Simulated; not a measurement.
Input (CCSD(T)/aug-cc-pVDZ):

Input:
```yaml
crystal:
  periodic: [false, false, false]
  atoms:
    - {symbol: N, position_ang: [-0.00000000, -0.00000000, -1.25788698]}
    - {symbol: C, position_ang: [-0.00000000, -0.00000000, -0.07148933]}
    - {symbol: O, position_ang: [0.00000000, 0.00000000, 1.15426811]}
basis:
  gaussian:
    orbitals: aug-cc-pVDZ
total_charge: -1
magnetization: {spin_polarized: false}
correlation: {method: ccsd_t, electrons: outside_noble_gas}
output: {forces: true}
```

End of the output:

```
WARN dft: RAYON_NUM_THREADS=1 ignored (pool sized by the plan → 1); use --threads N
Functional definition: HF
integrals: 0.04 GiB planned
691 factors; integrals over basis functions are off by at most 6.4e-4 eV
mean field: 0.13 GiB planned
mean field evaluation 1: about -4548.2834 eV, gradient 3.2e1 eV
mean field evaluation 2: about -4548.2858 eV, gradient 3.2e1 eV
mean field evaluation 4: about -4550.6903 eV, gradient 3.6e0 eV
mean field evaluation 8: about -4550.7374 eV, gradient 1.5e-1 eV
mean field evaluation 16: about -4550.7256 eV, gradient 1.7e0 eV
mean field -4550.73752664 eV, -167.2365195035 hartree, gradient 1.5e-6 eV, S^2 0.000000; 0 other end points of the search recorded, 0 dependent functions left out
3 core orbitals not correlated
reference -4550.73752664 eV, -167.2365195035 hartree; 8, 8 occupied and 58, 58 virtual orbitals, 691 factors
densities: 0.21 GiB planned
second order -13.50976735 eV of doubles, -0.00000000 eV of singles
coupled cluster: 0.16 GiB planned
cycle   1  -12.91931090 eV  change    5.9e-1 eV  update   1.1e-1
cycle   2  -13.34980151 eV  change   -4.3e-1 eV  update   3.7e-2
cycle   3  -13.45470393 eV  change   -1.0e-1 eV  update   1.7e-2
cycle   4  -13.45061513 eV  change    4.1e-3 eV  update   4.4e-3
cycle   5  -13.44772587 eV  change    2.9e-3 eV  update   1.7e-3
cycle   6  -13.44887713 eV  change   -1.2e-3 eV  update   5.4e-4
cycle   7  -13.44872051 eV  change    1.6e-4 eV  update   1.9e-4
cycle   8  -13.44864779 eV  change    7.3e-5 eV  update   5.2e-5
cycle   9  -13.44866224 eV  change   -1.4e-5 eV  update   2.3e-5
cycle  10  -13.44866275 eV  change   -5.0e-7 eV  update   7.4e-6
cycle  11  -13.44865362 eV  change    9.1e-6 eV  update   3.2e-6
perturbative correction -0.61257808 eV, -0.0225118291 hartree
the calculation of the forces begins
Total energy: -4564.79875834 eV, -167.7532602371 hartree
Atom 0 at    -0.000000    -0.000000    -1.257887 Å, force    -0.000000    -0.000000    -2.632188 eV/Å
Atom 1 at    -0.000000    -0.000000    -0.071489 Å, force     0.000000     0.000000     1.035844 eV/Å
Atom 2 at     0.000000     0.000000     1.154268 Å, force    -0.000000    -0.000000     1.596344 eV/Å
Dipole moment:    -0.000000     0.000000     0.326786 e Å
```
